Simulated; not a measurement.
Reactions of `[NH2][AlH][OH]`.

Isolated molecules relaxed with PBE0-D4/def2-TZVP; ΔE leaves out vibrations. CCSD(T)/CBS is the MP2 limit (def2-TZVPP, def2-QZVPP) plus CCSD(T) − MP2 in def2-TZVPP, frozen cores. This one scheme is used for every species. For Se outer-core shells are correlated without core-valence functions, which leaves a few kJ/mol of doubt a bond. Scalar relativity is left out up to krypton. Each species was taken in one conformer, which may not be the lowest. Close contacts that the SMILES don't draw, and that count in the energies: F···Al 2.04 Å in `[OH][AlH][S]BF`.

**Question.** Order these by ΔE at CCSD(T)/CBS, lowest first. (Best estimate.)
A. `[NH2][AlH][OH]` + `C=NB(C)F` → `C=[N][Al]([NH2])[OH]` + `CBF`
B. `[NH2][AlH][OH]` + `OCF` → `[OH][AlH][O]CF` + NH₃
C. `[NH2][AlH][OH]` + `CNCC=C=N` → `C[NH][Al]([NH2])[OH]` + `CC=C=N`
D. `[NH2][AlH][OH]` + CH₃NH₂ → `C[NH][AlH][NH2]` + H₂O
E. `[NH2][AlH][OH]` + `C=CF` → `[OH][AlH]/[CH]=C/F` + NH₃
F. `[NH2][AlH][OH]` + `FBS` → `[OH][AlH][S]BF` + NH₃
G. `[NH2][AlH][OH]` + `NC1(F)O[SiH2]O1` → `[NH2][Al]([NH2])[OH]` + `FC1O[SiH2]O1`
H. `[NH2][AlH][OH]` + `C[SeH]` → `C[Se][AlH][OH]` + NH₃

**Answer.** C (-137.4 kJ/mol), G (-106.0 kJ/mol), B (-50.7 kJ/mol), F (-36.8 kJ/mol), H (-26.9 kJ/mol), A (+23.1 kJ/mol), D (+48.7 kJ/mol), E (+68.1 kJ/mol).

Largest T1 diagnostic: 0.014, for `[OH][AlH][S]BF`.

Wall times of runs on species here (3 to 14 atoms): PBE0-D4/def2-TZVPP single point (22 runs), 0.2 to 4.5 s each on 2 to 4 threads; CCSD(T)/def2-TZVPP single point (22 runs), 0.3 s to 18 min each on 2 to 4 threads, plus one NVIDIA H100 GPU for one of the runs. They ran on various AMD EPYC, Arm Neoverse and Intel Xeon processors (where recorded). Some hosts and some GPUs were shared, and the program was a development build.
